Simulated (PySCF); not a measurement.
Order these species by their calculated properties.

All species are isolated and taken at one optimised geometry, non-relativistic unless stated; the electronic structure was computed with PySCF and density fitting.

Dipoles, sizes and rotational constants follow the conformer. The torsions of the flexible species, by atom-mapped SMILES:
- `[CH3:1][CH2:2][CH:3][C:4]([Cl:5])([Cl:6])[Cl:7]`: C1–C2–C3–C4 150°, C2–C3–C4–Cl5 160°
- `[F:1][C:2]([F:3])[O:4][C:5]([F:6])([F:7])[F:8]`: F1–C2–O4–C5 -167°, C2–O4–C5–F6 -48°
- `[CH2:1][CH2:2][CH2:3][C:4]([Cl:5])([Cl:6])[Cl:7]`: C1–C2–C3–C4 -71°, C2–C3–C4–Cl5 178°
- `[F:1][C:2]([F:3])([F:4])[S:5][C@@H:6]1[CH:7][CH2:8][SiH2:9]1`: F1–C2–S5–C6 -167°, C2–S5–C6–C7 -58°
- `[N:1]#[C:2]/[C:3]=[CH:4]\[SiH2:5][CH2:6][CH2:7][SiH3:8]`: C3–C4–Si5–C6 -84°, C4–Si5–C6–C7 53°, Si5–C6–C7–Si8 68°
- `[CH3:1][S:2]/[C:3]([CH3:4])=[C:5]\[CH:6]([F:7])[F:8]`: C1–S2–C3–C4 90°, C3–C5–C6–F7 -97°
- `[CH3:1][NH:2][C:3]1=[CH:4][C:5]([O-:6])[CH:7]=[CH:8][O:9]1`: C1–N2–C3–C4 70°
- `[CH2:1]/[C:2](=[CH:3]/[CH:4]([F:5])[F:6])[S:7][CH3:8]`: C2–C3–C4–F5 -143°, C1–C2–S7–C8 -9°

Question: Rank by isotropic g value, lowest first (unrestricted B3LYP/pcH-1, mean-field spin–orbit at GFN2-xTB geometries).
A. `FC(F)(F)S[C@@H]1[CH]C[SiH2]1` [radical]
B. `F[C](F)OC(F)(F)F` [radical]
C. `N#C/[C]=C\[SiH2]CC[SiH3]` [radical]
D. `[CH2]CCC(Cl)(Cl)Cl` [radical]
E. `CC1=NS[CH][CH+]1` [radical]
F. `CC[CH]C(Cl)(Cl)Cl` [radical]

Answer: C (2.00200), D (2.00219), F (2.00312), B (2.00332), A (2.00352), E (2.00725).

Question: Rank by smallest rotational constant, highest first (GFN2-xTB).
A. `C1OC(NC)=C[C]([O-])C=1` [radical]
B. `[CH2]/C(=C/C(F)F)SC` [radical]
C. `CC1=NS[CH][CH+]1` [radical]
D. `[CH2]CCC(Cl)(Cl)Cl` [radical]
E. `CS/C(C)=[C]\C(F)F` [radical]

Answer: C (1.966 GHz), D (1.055 GHz), A (0.929 GHz), E (0.851 GHz), B (0.794 GHz).

Q: Give the two extremes of that set in cm⁻¹.

A: `[CH2]/C(=C/C(F)F)SC` [doublet state]: 0.0265 cm⁻¹; `CC1=NS[CH][CH+]1` [charge +1 and doublet state]: 0.0656 cm⁻¹.

Time and hardware: 9 timed runs behind this (inputs of 8 to 18 atoms) took 28 s to 2.7 min of wall time each (median 96 s), on one thread of various Arm Neoverse processors. The hosts were shared, so the times are rough.
